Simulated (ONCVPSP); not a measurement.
**Transferability test, ONCV potential for Al**

- Element: aluminium
- Generator: ONCVPSP 4.0.1
- Type: optimised norm-conserving Vanderbilt (ONCV)
- Functional: PBE
- Relativity: scalar-relativistic
- Frozen core: [He]
- Valence charge: 11
- Reference configuration: 2s2 2p6 3s2 3p1
- Partial waves: 2s+3s: rc 1.30 bohr, ncon 5, nbas 8, qcut 10.2 1/bohr, 2 projectors; 2p+3p: rc 1.15 bohr, ncon 4, nbas 8, qcut 14.6 1/bohr, 2 projectors; d scattering state at 0.16 Ha: rc 1.35 bohr, ncon 3, nbas 6, qcut 6 1/bohr, 2 projectors, debl 1.7 Ha
- Local potential: polynomial inside 1.15 bohr (lpopt 3, dvloc0 1 Ha)
- Core correction: Teter function, fcfact 2.75, rcfact 1.7

Energies are relative to the spin-unpolarised reference configuration 2s2 2p6 3s2 3p1; without spin polarisation the order of configurations can differ from experiment. Not all tests gave a result: 1 of 4 tests not solved or not reliable.

```csv
valence configuration,charge,ΔE all-electron (eV),error AE − PS (meV)
2s2 2p6 3s2 3p0,+1,5.761,+0.2
2s2 2p6 3s1 3p0,+2,24.987,-0.8
2s2 2p6 3s0 3p3,0,10.451,-1.5
```

Levels in the configuration 2s2 2p6 3s0 3p3:

```json
{"level": "2s", "all-electron (eV)": "-111.657", "pseudo (eV)": "-111.723"}
{"level": "2p", "all-electron (eV)": "-73.111", "pseudo (eV)": "-73.172"}
{"level": "3p", "all-electron (eV)": "-3.892", "pseudo (eV)": "-3.892"}
```

Cost: the ONCVPSP run behind this needed 3.9 s of wall time on one thread (processor not recorded).
